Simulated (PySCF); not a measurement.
## Spectroscopy problems

[PySCF 2.14.0 with density-fitted response routines: σ from GIAO-PBE0/pcSseg-1; coordinates at the GFN2-xTB level; no solvent model; no relativistic terms; one computed conformer; equivalent nuclei averaged]

Shifts are taken against calculated references (same method and geometry level): TMS for 1H (σ = 31.72 ppm) and 13C (σ = 186.93 ppm). Splittings of carbon signals by F and P are missing where no couplings were computed. Where no couplings were computed, multiplicities follow the n + 1 count of equivalent neighbours, and m marks all less simple cases (inequivalent or close neighbours, rings, F or P nearby). Acid and N–H amide carbonyl carbons lie up to 10 ppm further downfield in solution (hydrogen bonding). Shifts are as computed. Against solution values, carbons near 30 ppm lie about +3 ppm off and those near 130 ppm about +5 ppm. Of 1211 compounds with measured shifts, 218 miss one by over three times the rms of a fit or turn the order of signals round; such compounds aren't used in these exercises. OH and NH positions are gas-phase values without hydrogen bonding to other molecules.

Q: C4H6F2O2Si. 1H NMR (600 MHz, computed): δ 8.24 (s, 1H), 5.37 (s, 2H), 1.87 (s, 3H). 13C{1H} NMR (computed): δ 167.8 (C), 165.8 (CH), 80.3 (C), 12.3 (CH3). What is it?

A: `CC([SiH2]OC=O)=C(F)F`. Rings plus π bonds: 2 (no ring in the answer). 4 carbon signals for 4 carbons: no two carbons are equivalent. Carbon types of the structure: 2 × C, 1 × CH, 1 × CH3, leaving 2 H on heteroatoms. δC 167.8, 80.3: fully substituted alkene carbon. δC 165.8: carbonyl carbon. δC 12.3: allylic methyl carbon; aliphatic region, no heteroatom directly attached. δH 1.87: hydrogen on an allylic methyl carbon; allylic position.

The data come from this structure; uniqueness wasn't tested.

Q: C4H3NO3. 1H NMR (500 MHz, computed): δ 8.71 (m, 1H), 7.19 (m, 1H), 6.71 (br s, 1H). 13C{1H} NMR (computed): δ 166.1 (CH), 166.1 (C), 159.7 (C), 115.9 (CH). Give a structure.

A: `O=C(O)c1ccon1`. The formula gives 4 degrees of unsaturation (1 ring in the answer). 4 carbon signals for 4 carbons: no two carbons are equivalent. Carbon types of the structure: 2 × C, 2 × CH, leaving 1 H on heteroatoms. δC 166.1: carboxylic acid carbon; it is a carbonyl in resonance with an O or N lone pair, the region of acids, esters and amides. δC 159.7: substituted aromatic carbon next to a ring nitrogen. δC 115.9: aromatic CH. δH 8.71: hydrogen on an aromatic CH next to the ring oxygen; it sits in the deshielding region of the aromatic ring current.

The shifts were computed for this structure.

Cost: of two timed runs behind this (PBE0/pcSseg-1 NMR shielding; inputs of 11 to 15 atoms), the shorter needed 29 s of wall time and the longer 46 s, on one thread (processor not recorded).
